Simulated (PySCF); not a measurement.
Computed with PBE-D3(BJ)/def2-TZVP // PBE0-D3(BJ)/def2-SVP (PySCF). Isolated molecules, 0 K electronic values unless said otherwise. One relaxed conformer stands for a flexible species; it need not be the lowest. Excitations are Tamm–Dancoff values on a coarser integration grid. The basis has no diffuse functions, so Rydberg states are missing or too high.

Reference species (SMILES): `F[Si]1(F)C=CC=C1c1cccs1` (Si–C–C–S torsion 180°) (neutral, multiplicity 1).

```
Item                   Value
-------------------  -------
T1 excitation (TDA)  1.76 eV
HOMO–LUMO gap        2.13 eV
```

Changed species: `C1=[CH][GaH][C](c2cccs2)=C1` (Ga–C–C–S torsion 180°) (E = [GaH]; the reference has E = [Si](F)(F)).

**Question.** What does the change do to the T1 excitation (TDA) and HOMO–LUMO gap?

**Answer.** the T1 excitation (TDA) falls by 0.31 eV, to 1.45 eV; the HOMO–LUMO gap falls by 0.41 eV, to 1.72 eV.
